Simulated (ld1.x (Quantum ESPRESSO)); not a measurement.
# u(r) = r·R(r): atom against pseudo-atom (uranium)

Columns: radius, all-electron u(r) and pseudo u(r) of the 6s shell (level -51.03 eV) of uranium in the configuration [Xe] 4f14 5d10 5f3 6s2 6p6 6d1 7s1.5 7p0; LDA (PZ), scalar-relativistic, RRKJ scheme, ld1.x (Quantum ESPRESSO) 7.5.

| r (bohr) | all-electron | pseudo |
| --- | --- | --- |
| 0.210 | -0.2984 | -0.0582 |
| 0.420 | 0.3011 | -0.1435 |
| 0.630 | 0.4542 | -0.2898 |
| 0.840 | -0.2084 | -0.5246 |
| 1.050 | -0.7604 | -0.8066 |
| 1.260 | -0.9859 | -0.9864 |
| 1.470 | -0.9753 | -0.9753 |
| 1.680 | -0.8488 | -0.8488 |
| 1.890 | -0.6865 | -0.6865 |
| 2.100 | -0.5302 | -0.5302 |
| 2.310 | -0.3971 | -0.3971 |
| 2.520 | -0.2910 | -0.2910 |
| 2.730 | -0.2098 | -0.2098 |
| 2.940 | -0.1496 | -0.1496 |
| 3.150 | -0.1057 | -0.1057 |
| 3.360 | -0.0742 | -0.0742 |
| 3.570 | -0.0518 | -0.0518 |
| 3.780 | -0.0359 | -0.0359 |
| 3.990 | -0.0249 | -0.0249 |
| 4.200 | -0.0171 | -0.0171 |
| 4.410 | -0.0118 | -0.0118 |
| 4.620 | -0.0081 | -0.0081 |
| 4.830 | -0.0055 | -0.0055 |
| 5.040 | -0.0038 | -0.0038 |
| 5.250 | -0.0026 | -0.0026 |
| 5.460 | -0.0018 | -0.0018 |

(1) How many radial nodes do the two functions have?

(2) At about which radius was the pseudo-wave matched?

(3) Is the pseudo-wave norm-conserving?

Answers

(1) The all-electron 6s function has n − l − 1 = 5 (the table is too coarse to show those close to the nucleus); the pseudo-wave has 0, since the states of the same l below it are removed with the core.

(2) 1.40 bohr, where the columns begin to agree (steps of 0.21 bohr).

(3) Yes: the RRKJ scheme keeps the norm inside the radius equal to the all-electron one, which fixes the energy derivative of the logarithmic derivative at the level.

Time and hardware: the calculation behind this needed 3.8 s of wall time on one thread (processor not recorded).
